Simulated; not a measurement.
Start from `C[SiH](Cl)[GeH3]` and change one atom or group to get `B[SiH](C)Cl`.

PBE0-D4/def2-TZVP geometries, multiplicity 1.

Scalar relativity is left out up to krypton.

| property | `C[SiH](Cl)[GeH3]` |
| --- | --- |
| HOMO energy (B3LYP/def2-TZVPP) / eV | -7.70 |
| size of the dipole moment (ωB97M-V/def2-TZVPP) / D | 1.72 |
| HOMO–LUMO gap (B3LYP/def2-TZVPP) / eV | 7.48 |
| LUMO energy (ωB97M-V/def2-TZVPP) / eV | 1.79 |
| size of the dipole moment (PBE/def2-TZVPP) / D | 1.69 |
| HOMO–LUMO gap (PBE0/def2-TZVPP) / eV | 7.85 |

(1) Give the same properties after the change, and the shifts. (An estimate is asked.)

Answers

(1) The calculation gave: 
```csv
property,`B[SiH](C)Cl`,shift
HOMO energy (B3LYP/def2-TZVPP) / eV,-7.81,-0.11
size of the dipole moment (ωB97M-V/def2-TZVPP) / D,2.07,0.35
HOMO–LUMO gap (B3LYP/def2-TZVPP) / eV,5.17,-2.31
LUMO energy (ωB97M-V/def2-TZVPP) / eV,-0.49,-2.28
size of the dipole moment (PBE/def2-TZVPP) / D,1.87,0.18
HOMO–LUMO gap (PBE0/def2-TZVPP) / eV,5.56,-2.29
```

With PBE0 the HOMO falls by 0.10 eV and the LUMO falls by 2.40 eV, so the gap narrows by about 2.30 eV. PBE moves the HOMO by -0.03 eV and ωB97M-V by -0.21 eV. The zero-point energy changes by -9.3 kJ/mol with -3 modes. Dipoles are sizes alone; their direction can turn.

B3LYP here is the variant with VWN-RPA as its local correlation; programs differ in this.

Positive LUMOs are unbound, so they and the gaps depend on the basis.

Wall times of runs on species here (10 to 11 atoms): PBE0-D4/def2-TZVPP single point (2 runs), 3.3 to 4.1 s each; B97M-V/def2-TZVPP single point (2 runs), 9.5 to 12 s each; wB97M-V/def2-TZVPP single point (2 runs), 12 to 16 s each; PBE0-D4/def2-TZVP relaxation (2 runs), 24 to 86 s each; PBE0-D4/def2-TZVP vibrational analysis (2 runs), 2.2 to 2.7 min each. They ran on 2 to 4 threads of Arm Neoverse V2. The hosts were shared, and the program was a development build.
